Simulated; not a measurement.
The numbers below are computed, except where a source is named.
Al4+, 9 electrons, occupied as [He] 2s2 2p4.75 3p0.25 (fractional occupations, a model configuration). Code: a radial shooting solver on a logarithmic mesh with Libxc functionals. Model: scalar-relativistic Kohn-Sham, exchange-only PBE, spin-polarised, spherical densities, finite nucleus; open shells are filled with parallel spins first; Fermi nuclear charge, rms radius 3.061 fm.

Normalised radial functions P(r) = r R(r), r in bohr:

```
   r/bohr * 2p down (the largest magnitude, 1.27, reaches the edge; | marks zero)
 0.006225 *
 0.007851 *
 0.009981 *
  0.01269 *
  0.01613 |*
   0.0205 |*
  0.02586 | *
  0.03287 |  *
  0.04179 |   *
  0.05312 |     *
  0.06753 |        *
  0.08585 |             *
   0.1083 |                  *
   0.1376 |                         *
    0.175 |                                 *
   0.2224 |                                         *
   0.2828 |                                                 *
   0.3566 |                                                     *
   0.4533 |                                                      *
   0.5763 |                                                 *
   0.7326 |                                        *
   0.9314 |                            *
    1.175 |                *
    1.493 |       *
    1.898 |  *
    2.413 |*
    3.068 *
    3.869 *
    4.918 *
    6.252 *
```

2p down: eigenvalue -139.94 eV, 0 radial nodes, <r> = 0.564 bohr, 90 % of the charge inside 0.941 bohr.

Timing: the calculation behind this took 0.15 s on one thread (processor not recorded).
